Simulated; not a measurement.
Values are calculated unless marked as measured or tabulated.
All-electron atom: Mo in [Ar] 3d10 4s2 4p5.75 4d5 5s1.25 (fractional occupations, a model configuration). Code: a radial shooting solver on a logarithmic mesh with Libxc functionals. Model: scalar-relativistic Kohn-Sham, PBE, spin-polarised, spherical densities, point nucleus; open shells are filled with parallel spins first (spin-orbit coupling, left out, can overturn this in heavy ions).

Unscreened Slater integrals over Kohn-Sham orbitals (cm^-1). They are taken over the spin-up orbitals.

| integral | value |
|---|---|
| F0(5s,5s) | 57928 |
| F0(5s,4d) | 69622 |
| G2(5s,4d) | 15845 |
| F0(5s,4p) | 73846 |
| G1(5s,4p) | 4589.6 |
| F0(5s,4s) | 74553 |
| G0(5s,4s) | 2884.8 |
| F0(4d,4d) | 105810 |
| F2(4d,4d) | 51269 |
| F4(4d,4d) | 32918 |
| F0(4d,4p) | 125520 |
| F2(4d,4p) | 58452 |
| G1(4d,4p) | 71283 |
| G3(4d,4p) | 43072 |
| F0(4d,4s) | 129560 |
| G2(4d,4s) | 49739 |
| F0(4p,4p) | 159690 |
| F2(4p,4p) | 83820 |
| F0(4p,4s) | 168020 |
| G1(4p,4s) | 113670 |
| F0(4s,4s) | 177960 |

Derived for the open shells (J is the average intra-shell exchange parameter used in DFT+U). 4p: J = F2/5 = 16760 cm^-1. 4d: Racah B = F2/49 - 5 F4/441 = 673.1 cm^-1, C = 35 F4/441 = 2613 cm^-1, C/B = 3.88, F4/F2 = 0.642, J = (F2 + F4)/14 = 6013 cm^-1.

The calculation behind this needed 0.21 s of wall time on one thread (processor not recorded).
